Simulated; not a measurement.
Consider the ligand exchange at the Si–N bond: `[SiH3]N[SiH2]Cl` + `C=N` → `C=N[SiH2]Cl` + `N[SiH3]`.

Gas-phase electronic energies from the program, PBE0-D4/def2-TZVP geometries. CCSD(T)/CBS is the MP2 limit (def2-TZVPP, def2-QZVPP) plus CCSD(T) − MP2 in def2-TZVPP, frozen cores. This one scheme is used for every species. Functionals use def2-TZVPP. B3LYP here is the variant with VWN-RPA as its local correlation; programs differ in this. HSE06 is defined as in plane-wave codes. One conformer a species, not always the lowest.

(1) Is it downhill or uphill in electronic energy at CCSD(T)/CBS, and by how much? (Best estimate.)

(2) What do these levels give: BLYP-D4, PBE0-D4, r2SCAN0-D4, ωB97X-V, B2PLYP, PBE-QIDH, revPBE, B3LYP, HSE06, CAM-B3LYP, SCS-MP2/def2-QZVPP, CCSD/CBS(def2)? (An estimate is asked.)

Largest T1 diagnostic among the species: 0.012.

## Answers

(1) Computed: Uphill: ΔE = +0.25 eV.

(2) Computed: BLYP-D4 0.18, PBE0-D4 0.21, r2SCAN0-D4 0.21, ωB97X-V 0.22, B2PLYP 0.20, PBE-QIDH 0.22, revPBE 0.17, B3LYP 0.17, HSE06 0.19, CAM-B3LYP 0.18, SCS-MP2/def2-QZVPP 0.23, CCSD/CBS(def2) 0.25 eV.

The D4 term adds +0.03 eV with B3LYP and +0.02 eV with PBE0; it sums over pairs of atoms, weighted by their polarisabilities, and B3LYP, whose exchange is more repulsive, gets the larger term. Leaving LDA and LC-ωPBE aside and taking each functional with its dispersion term where it has one, the values, not all of them listed here, spread over 0.04 eV, from BLYP-D4 to BHLYP-D4.

Wall-clock times of runs on species here (5 to 10 atoms): BLYP-D4/def2-TZVPP single point (4 runs), 0.5 to 2.4 s each; BHLYP-D4/def2-TZVPP single point (4 runs), 0.7 to 3.7 s each; PBE0-D4/def2-TZVP relaxation (4 runs), 4 to 37 s each; PBE0-D4/def2-TZVP vibrational analysis (4 runs), 11 s to 2 min each. They ran on 2 to 4 threads of Arm Neoverse V1 or Arm Neoverse V2 (where recorded). Some hosts were shared with other jobs. The program was a development build.
